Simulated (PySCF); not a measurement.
Isomers of C3H10OSi4, mass 173.981 u with the commonest isotopes. Theory: PBE0/pcSseg-1 in PySCF (dipole) on a GFN2-xTB geometry, gas phase. One conformer each, none proved a minimum here; rigid rotors.

Question: Order these by rotational constant B, smallest first.
A. `[CH2:1]=[CH:2][Si:3]1([CH:4]=[O:5])[SiH2:6][SiH2:7][SiH2:8]1` with C1–C2–Si3–C4 177°, C2–Si3–C4–O5 180°
B. `[CH:1]#[C:2][Si@@H:3]1[SiH2:4][SiH2:5][Si@H:6]1[O:7][CH3:8]` with Si5–Si6–O7–C8 -71°, C2–Si3–Si4–Si5 -105°, Si3–Si4–Si5–Si6 -5°, Si4–Si5–Si6–O7 -95°, C2–Si3–Si6–Si5 106°
C. `[CH2:1]=[CH:2][Si@H:3]1[SiH2:4][Si@@H:5]([CH:6]=[O:7])[SiH2:8]1` with C1–C2–Si3–Si4 130°, Si4–Si5–C6–O7 47°, C2–Si3–Si4–Si5 103°, Si3–Si4–Si5–C6 -93°, Si4–Si5–Si8–Si3 -10°, C2–Si3–Si8–Si5 -103°
D. `[CH:1]#[C:2][Si@@H:3]1[SiH2:4][SiH2:5][Si@@H:6]1[O:7][CH3:8]` with Si5–Si6–O7–C8 -163°
E. `[CH:1]#[C:2][Si@@H:3]1[SiH2:4][SiH2:5][CH2:6][Si@@H:7]1[OH:8]` with C6–Si7–O8–H -65°, C2–Si3–Si4–Si5 -111°, Si3–Si4–Si5–C6 17°, Si4–Si5–C6–Si7 -38°, Si5–C6–Si7–O8 165°
F. `[CH:1]#[C:2][Si@H:3]1[SiH2:4][Si@@H:5]([O:6][CH3:7])[SiH2:8]1` with Si4–Si5–O6–C7 -69°, C2–Si3–Si4–Si5 109°, Si3–Si4–Si5–O6 -96°, Si4–Si5–Si8–Si3 -6°, C2–Si3–Si8–Si5 -109°
G. `[CH2:1]=[CH:2][Si@H:3]1[SiH2:4][Si@H:5]([CH:6]=[O:7])[SiH2:8]1` with C1–C2–Si3–Si4 130°, Si4–Si5–C6–O7 -46°, C2–Si3–Si4–Si5 126°, Si3–Si4–Si5–C6 87°, Si4–Si5–Si8–Si3 11°, C2–Si3–Si8–Si5 -126°
H. `[CH3:1][C:2]#[C:3][Si@H:4]1[SiH2:5][Si@@H:6]([OH:7])[SiH2:8]1` with Si5–Si6–O7–H 52°

Answer: H (516.8 MHz), G (645.5 MHz), F (661.1 MHz), C (718.0 MHz), B (738.9 MHz), A (786.1 MHz), E (876.1 MHz), D (919.3 MHz).

Question: Order these by out-of-plane moment Σ m c² = (Ia + Ib − Ic)/2, smallest first.
A. `[CH3:1][C:2]#[C:3][Si@H:4]1[SiH2:5][Si@@H:6]([OH:7])[SiH2:8]1` with Si5–Si6–O7–H 52°
B. `[CH:1]#[C:2][Si@@H:3]1[SiH2:4][SiH2:5][Si@H:6]1[O:7][CH3:8]` with Si5–Si6–O7–C8 -71°, C2–Si3–Si4–Si5 -105°, Si3–Si4–Si5–Si6 -5°, Si4–Si5–Si6–O7 -95°, C2–Si3–Si6–Si5 106°
C. `[CH:1]#[C:2][Si@H:3]1[SiH2:4][Si@@H:5]([O:6][CH3:7])[SiH2:8]1` with Si4–Si5–O6–C7 -69°, C2–Si3–Si4–Si5 109°, Si3–Si4–Si5–O6 -96°, Si4–Si5–Si8–Si3 -6°, C2–Si3–Si8–Si5 -109°
D. `[CH2:1]=[CH:2][Si:3]1([CH:4]=[O:5])[SiH2:6][SiH2:7][SiH2:8]1` with C1–C2–Si3–C4 177°, C2–Si3–C4–O5 180°
E. `[CH2:1]=[CH:2][Si@H:3]1[SiH2:4][Si@@H:5]([CH:6]=[O:7])[SiH2:8]1` with C1–C2–Si3–Si4 130°, Si4–Si5–C6–O7 47°, C2–Si3–Si4–Si5 103°, Si3–Si4–Si5–C6 -93°, Si4–Si5–Si8–Si3 -10°, C2–Si3–Si8–Si5 -103°
F. `[CH:1]#[C:2][Si@@H:3]1[SiH2:4][SiH2:5][CH2:6][Si@@H:7]1[OH:8]` with C6–Si7–O8–H -65°, C2–Si3–Si4–Si5 -111°, Si3–Si4–Si5–C6 17°, Si4–Si5–C6–Si7 -38°, Si5–C6–Si7–O8 165°
G. `[CH:1]#[C:2][Si@@H:3]1[SiH2:4][SiH2:5][Si@@H:6]1[O:7][CH3:8]` with Si5–Si6–O7–C8 -163°
H. `[CH2:1]=[CH:2][Si@H:3]1[SiH2:4][Si@H:5]([CH:6]=[O:7])[SiH2:8]1` with C1–C2–Si3–Si4 130°, Si4–Si5–C6–O7 -46°, C2–Si3–Si4–Si5 126°, Si3–Si4–Si5–C6 87°, Si4–Si5–Si8–Si3 11°, C2–Si3–Si8–Si5 -126°

Answer: G (71.81 u·Å²), F (80.07 u·Å²), B (94.99 u·Å²), H (117.85 u·Å²), A (164.49 u·Å²), C (178.12 u·Å²), E (185.53 u·Å²), D (186.04 u·Å²).

Question: Order these by rotational constant A, smallest first.
A. `[CH2:1]=[CH:2][Si@H:3]1[SiH2:4][Si@@H:5]([CH:6]=[O:7])[SiH2:8]1` with C1–C2–Si3–Si4 130°, Si4–Si5–C6–O7 47°, C2–Si3–Si4–Si5 103°, Si3–Si4–Si5–C6 -93°, Si4–Si5–Si8–Si3 -10°, C2–Si3–Si8–Si5 -103°
B. `[CH2:1]=[CH:2][Si@H:3]1[SiH2:4][Si@H:5]([CH:6]=[O:7])[SiH2:8]1` with C1–C2–Si3–Si4 130°, Si4–Si5–C6–O7 -46°, C2–Si3–Si4–Si5 126°, Si3–Si4–Si5–C6 87°, Si4–Si5–Si8–Si3 11°, C2–Si3–Si8–Si5 -126°
C. `[CH2:1]=[CH:2][Si:3]1([CH:4]=[O:5])[SiH2:6][SiH2:7][SiH2:8]1` with C1–C2–Si3–C4 177°, C2–Si3–C4–O5 180°
D. `[CH:1]#[C:2][Si@@H:3]1[SiH2:4][SiH2:5][Si@H:6]1[O:7][CH3:8]` with Si5–Si6–O7–C8 -71°, C2–Si3–Si4–Si5 -105°, Si3–Si4–Si5–Si6 -5°, Si4–Si5–Si6–O7 -95°, C2–Si3–Si6–Si5 106°
E. `[CH3:1][C:2]#[C:3][Si@H:4]1[SiH2:5][Si@@H:6]([OH:7])[SiH2:8]1` with Si5–Si6–O7–H 52°

Answer: C (1111 MHz), D (1264 MHz), A (1308 MHz), E (1438 MHz), B (1662 MHz).

```
                             SMILES  point group  Ia (u·Å²)  Ib (u·Å²)  Ic (u·Å²)      κ  μa (D)  μb (D)  μc (D)
C=C[Si@H]1[SiH2][Si@@H](C=O)[SiH2]1           Cs     386.37     703.85     719.16  -0.95    0.62    1.16    0.00
   C=C[Si]1(C=O)[SiH2][SiH2][SiH2]1      near Cs     454.71     642.88     725.50  -0.57    1.78    2.16    0.07
 C=C[Si@H]1[SiH2][Si@H](C=O)[SiH2]1           Cs     304.02     782.93     851.25  -0.90    0.32    0.00    1.73
 C#C[Si@H]1[SiH2][Si@@H](OC)[SiH2]1           C1     390.42     764.46     798.64  -0.91    1.26    0.85    0.11
  C#C[Si@@H]1[SiH2][SiH2][Si@@H]1OC           C1     457.77     549.77     863.93   0.29    1.02    0.63    0.09
 CC#C[Si@H]1[SiH2][Si@@H](O)[SiH2]1            –     351.41     977.86    1000.30  -0.98    1.98    0.01    1.10
  C#C[Si@@H]1[SiH2][SiH2]C[Si@@H]1O           C1     446.44     576.85     863.14   0.06    0.15    0.35    1.57
   C#C[Si@@H]1[SiH2][SiH2][Si@H]1OC           C1     399.86     683.96     893.84  -0.50    1.22    0.19    0.70
```

Time and hardware: 8 timed runs behind this (PBE0/pcSseg-1 NMR shielding; inputs of 18 atoms) needed 42 s to 2.8 min of wall time each (median 52 s), on one thread of Intel Xeon Platinum 8488C or Intel Xeon at 2.5 GHz. The hosts were shared with other jobs, which can slow a run.
